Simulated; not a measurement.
Task: The francium ion Fr58+, configuration [Ar] 3d10 4s1 (the NIST ground configuration). Method: Dirac Kohn-Sham, PBE, spin-unpolarised, spherical densities, finite nucleus; Fermi nuclear charge, rms radius 5.6951 fm; computed with a radial shooting solver on a logarithmic mesh with Libxc functionals. Some entries of the table are withheld. Estimate them.

| orbital | occ. | eigenvalue (eV) | r(max) (bohr) | <1/r> (bohr^-1) |
|---|---|---|---|---|
| 1s1/2 | 2 | -104600.9 | 0.008953 | 111.3 |
| 2s1/2 | 2 | -21899.73 | 0.05271 | 27.89 |
| 2p1/2 | 2 | -21238.03 | 0.03809 | 27.85 |
| 2p3/2 | 4 | -18312.69 | 0.04637 | 21.42 |
| 3s1/2 | 2 | -7790.692 | 0.1470 | 10.42 |
| 3p1/2 | 2 | -7497.623 | 0.1363 | 10.33 |
| 3p3/2 | 4 | -6801.874 | 0.1522 | 8.645 |
| 3d3/2 | 4 | (1) | (2) | 8.522 |
| 3d5/2 | 6 | (3) | (4) | 8.163 |
| 4s1/2 | 1 | -3884.844 | 0.3073 | 5.121 |
| 4p1/2 | 0 | -3756.929 | 0.3010 | 5.053 |
| 4p3/2 | 0 | -3511.791 | 0.3251 | 4.457 |
| 5s1/2 | 0 | -2328.544 | 0.5335 | 3.053 |

Result: 
(1) 3d3/2 eigenvalue (eV): -6341.109
(2) 3d3/2 r(max) (bohr): 0.1172
(3) 3d5/2 eigenvalue (eV): -6193.226
(4) 3d5/2 r(max) (bohr): 0.1214

Run time: the run behind this took 0.09 s of wall time on one thread (processor not recorded).
